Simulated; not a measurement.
Consider the substitution at a C–C bond: `C=CC(C)(C)C` + `CCN` → `CCNC(C)(C)C` + ethylene.

Isolated molecules relaxed with PBE0-D4/def2-TZVP; ΔE leaves out vibrations. CBS: MP2 limit from def2 TZ/QZ plus the TZ coupled-cluster correction, frozen cores. This one scheme is used for every species. Functionals use def2-TZVPP. Each species was taken in one conformer, which may not be the lowest.

```json
{"level": "r2SCANh-D4", "ΔE (kJ/mol)": "37.0"}
{"level": "CAM-B3LYP-D4", "ΔE (kJ/mol)": "33.2"}
{"level": "PBE", "ΔE (kJ/mol)": "40.4"}
{"level": "revPBE", "ΔE (kJ/mol)": "43.7"}
{"level": "BLYP", "ΔE (kJ/mol)": "39.5"}
{"level": "HF/def2-TZVPP", "ΔE (kJ/mol)": "39.0"}
{"level": "HF/CBS(def2)", "ΔE (kJ/mol)": "39.2"}
{"level": "MP2/CBS(def2)", "ΔE (kJ/mol)": "40.3"}
```

**Question.** What does CCSD(T)/CBS give? (An estimate is asked.)

**Answer.** Computed: +35.5 kJ/mol. The listed levels differ from it by 1.5, -2.3, 4.9, 8.2, 4.0, 3.5, 3.7, 4.8 kJ/mol.

Largest T1 diagnostic among the species: 0.011.

At CCSD(T), def2-SVP lies −6.7 kJ/mol from the extrapolated value and def2-TZVPP −0.9 kJ/mol. Leaving LDA and LC-ωPBE aside and taking each functional with its dispersion term where it has one, the values, not all of them listed here, spread over 6.5 kJ/mol, from CAM-B3LYP-D4 to PBE-QIDH. LDA lies −6.7 kJ/mol from PBE without D4. The D4 term adds −4.7 kJ/mol with B3LYP and −3.1 kJ/mol with PBE0; it sums over pairs of atoms, weighted by their polarisabilities, and B3LYP, whose exchange is more repulsive, gets the larger term.

B3LYP here is the variant with VWN-RPA as its local correlation; programs differ in this.

CCSD(T)/CBS has its own doubt, a few kJ/mol and more with outer-core shells, so smaller differences from it don't rank the levels.

Wall times of runs on species here (6 to 22 atoms): PBE0-D4/def2-TZVPP single point (4 runs), 0.5 to 4.1 s each on 2 to 3 threads, plus one NVIDIA H100 GPU for 2 of the runs; PBE0-D4/def2-TZVP vibrational analysis (2 runs), 12 to 47 s each on 2 threads. The processor was AMD EPYC 7R13 (where recorded). Some hosts and some GPUs were shared, and the program was a development build.
